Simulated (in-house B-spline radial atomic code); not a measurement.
# Removing one electron from Bh⁴³⁺

Closed shell [Kr] 4d10 4f14 5s2 (5p1/2)2. Computed with an all-electron radial atomic-structure program (B-spline basis): Koopmans values of Dirac-Hartree-Fock plus a diagonal self-energy, in second order or with its direct term screened (direct RPA, with the hole-particle interaction, or full time-dependent Hartree-Fock), linearised in energy; no-pair Dirac-Coulomb Hamiltonian, finite nucleus. Shifts add to the Koopmans value (the ΔSCF shift is orbital relaxation alone); the final value takes TDHF screening with Breit and QED.

The shells are closed in jj coupling only; the real ground state mixes other jj configurations.

The configuration is carried over from the isoelectronic series.

Command:
```bash
python run_mb.py task.json out
```
Settings (nuclear radius in fm, box in bohr, cutoff in hartree; a minus after a letter marks j = l - 1/2):
```
basis_form          2
Z                   107
core_configuration  [Kr] 4d10 4f14 5s2 5p-2
rms_radius          5.97332
mass_number         270
speed_of_light      137.036
box_radius          2.807
lmax                7
intervals           56
virtual_cutoff      45796.0
```

Run time, properties included: 2.5 min on 1 thread of Arm Neoverse N1, on a shared host.

Energies in eV:

```tsv
subshell	Koopmans	ΔSCF shift	second order	direct RPA	hole-particle	TDHF	Breit + QED	final
5p1/2	1889.37	-0.662	?	?	?	?	?	?
5s1/2	1991.32	-0.677	1.093	1.251	1.137	1.146	-4.337	1988.13
```

Question: What does the self-energy do to 5p1/2?

Answer: It shifts the removal energy by 1.536 eV in second order, 1.504 with direct RPA, 1.526 with the hole-particle term and 1.546 with TDHF screening (quasi-particle weight 0.997); Breit and QED add -4.151 eV. The final value is 1886.77 eV.
